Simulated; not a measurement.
OsCp(CO)2(CN) (C₈H₅NO₂Os). Total charge 0; triplet. Geometry PBE-D4/def2-SVP; atoms count from 1.

```xyz
17

Os   -0.464   -0.409    0.370
C     1.757   -0.311   -0.412
C     1.536    0.856    0.396
C     0.606    1.701   -0.298
C     0.235    1.049   -1.516
C     0.905   -0.211   -1.569
H     2.421   -1.150   -0.170
H     2.022    1.077    1.354
H     0.234    2.670    0.056
H    -0.497    1.417   -2.245
H     0.841   -0.944   -2.382
C    -1.298   -2.055    0.056
O    -1.773   -3.093   -0.174
C    -2.286    0.487    0.133
O    -3.361    0.520    0.604
C    -0.472   -0.728    2.309
N    -0.407   -0.877    3.487
```

In the def2 sets Os takes a core potential; there is no spin–orbit coupling. Single mean-field runs in def2-TZVP are fitted with def2-universal-jkfit. At PBE0-D4/def2-TZVP a singlet of charge 0 lies 2.79 eV below the triplet, each at its own geometry.

Question: Estimate the Mulliken populations from the PBE0/def2-TZVP orbitals of the program.

Answer: 
| atom | charge (e) | spin (α − β) | d electrons |
| --- | --- | --- | --- |
| Os1 | 0.69 | 1.06 | 6.32 |
| C2 | -0.18 | 0.14 | – |
| C3 | -0.19 | -0.01 | – |
| C4 | -0.16 | 0.09 | – |
| C5 | -0.14 | 0.08 | – |
| C6 | -0.20 | -0.02 | – |
| H7 | 0.17 | -0.01 | – |
| H8 | 0.17 | 0.00 | – |
| H9 | 0.16 | 0.00 | – |
| H10 | 0.16 | 0.00 | – |
| H11 | 0.16 | 0.00 | – |
| C12 | 0.10 | -0.02 | – |
| O13 | -0.13 | 0.00 | – |
| C14 | -0.11 | 0.37 | – |
| O15 | -0.11 | 0.16 | – |
| C16 | -0.29 | -0.14 | – |
| N17 | -0.11 | 0.30 | – |
Mulliken values depend strongly on the basis.

Question: Where does the spin sit?

Answer: Summed by element: Os 1.06, C 0.49, H -0.01, O 0.16, N 0.30, of 2 unpaired in all. Largest on single atoms: Os1 1.06, C14 0.37, N17 0.30.

Question: And the Mayer bond orders between heavy atoms (over 0.3)?

Answer: Os1–C2 0.34 (2.36 Å); Os1–C6 0.33 (2.38 Å); Os1–C12 1.38 (1.87 Å); Os1–C14 0.91 (2.04 Å); Os1–C16 1.02 (1.96 Å); C2–C3 1.29 (1.44 Å); C2–C6 1.25 (1.44 Å); C3–C4 1.27 (1.44 Å); C4–C5 1.28 (1.43 Å); C5–C6 1.29 (1.43 Å); C12–O13 2.23 (1.16 Å); C14–O15 2.19 (1.17 Å); C16–N17 2.74 (1.19 Å).
